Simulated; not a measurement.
The actinium ion Ac50+, configuration [Kr] 4d3. All-electron calculation, scalar-relativistic Kohn-Sham, LDA (Slater exchange, VWN5 correlation), spin-polarised, spherical densities, finite nucleus; open shells are filled with parallel spins first (spin-orbit coupling, left out, can overturn this in heavy ions); Fermi nuclear charge, rms radius 5.6697 fm. Program: a radial shooting solver on a logarithmic mesh with Libxc functionals.

Radial electron density D(r) = 4 pi r^2 rho(r):

r (bohr)  D(r) (e/bohr)  spin D(r)
0.001151          22.35  -0.000357
0.001463          30.46  -0.000482
0.00186           40.87  -0.000638
0.002365          53.76  -0.000826
0.003006          68.96   -0.00104
0.003791          85.17   -0.00124
0.004819          102.0   -0.00143
0.006127          116.4   -0.00150
0.007788          125.4   -0.00129
0.009901          127.0  -0.000251
0.01259           121.4    0.00345
0.01587           114.3     0.0151
0.02018           113.9     0.0525
0.02565           128.1      0.161
0.03261           153.4      0.442
0.04146           171.2       1.08
0.05228           163.9       2.21
0.06646           138.9       3.83
0.08449           130.9       5.06
0.1074            150.1       4.36
0.1365            150.1       1.46
0.1722            104.9     0.0656
0.2189            61.27       4.50
0.2783            55.07       11.3
0.3538            44.77       11.2
0.4497            18.23       5.06
0.5672            3.319       1.05
0.721            0.2049     0.0774
0.9166         0.003606    0.00167

D(r) has 4 maxima, at r = 0.00921, 0.0438, 0.122, 0.281 bohr, and minima at 0.0182, 0.0793, 0.259 bohr, inside which lie 1.85, 10.84, 29.79 electrons.

Cost: the calculation behind this needed 0.15 s of wall time on one thread (processor not recorded).
